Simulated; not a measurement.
Results of a calculation; reference values are marked as such.
The fermium ion Fm3+, 97 electrons, occupied as [Rn] 5f10.25 7s0.75 (fractional occupations, a model configuration). Level of theory: Dirac Kohn-Sham, PBE, spin-unpolarised, spherical densities, finite nucleus; open shells are shared between the two j in proportion to 2j + 1; Fermi nuclear charge, rms radius 5.89 fm (estimated from 0.836 A^(1/3) + 0.57 fm) (a radial shooting solver on a logarithmic mesh with Libxc functionals).

Normalised radial functions P(r) = r R(r) (large component), r in bohr:

```
   r/bohr * 5d5/2, o 5f7/2 (the largest magnitude, 1.33, reaches the edge; | marks zero, & curves that meet)
 0.001093                             &
 0.001493                             &
 0.002039                             &
 0.002786                             &
 0.003806                             &
 0.005158                             &
 0.007047                             &
 0.009627                             &
  0.01315                             o*
  0.01797                             o*
  0.02455                             o *
  0.03353                             o   *
  0.04545                             |o     *
  0.06209                             | o       *
  0.08482                             |   o      *
   0.1159                             |     *o
   0.1583                         *   |         o
   0.2163               *             |          o
   0.2955                *            |      o
   0.4004                          o  |   *
   0.5471               o             |                      *
   0.7474        o                    |                          *
    1.021         o                   |                *
    1.395               o             |      *
    1.906                     o       |*
    2.603                          o  *
    3.528                            o*
     4.82                             &
    6.585                             &
    8.996                             &
```

5d5/2: eigenvalue -166.67 eV, 2 radial nodes at r = 0.142, 0.379 bohr, <r> = 0.753 bohr, 90 % of the charge inside 1.09 bohr. 5f7/2: eigenvalue -38.673 eV, 1 radial node at r = 0.373 bohr, <r> = 1.05 bohr, 90 % of the charge inside 1.66 bohr.

Time and hardware: the run behind this took 0.28 s (wall time) on one thread (processor not recorded).
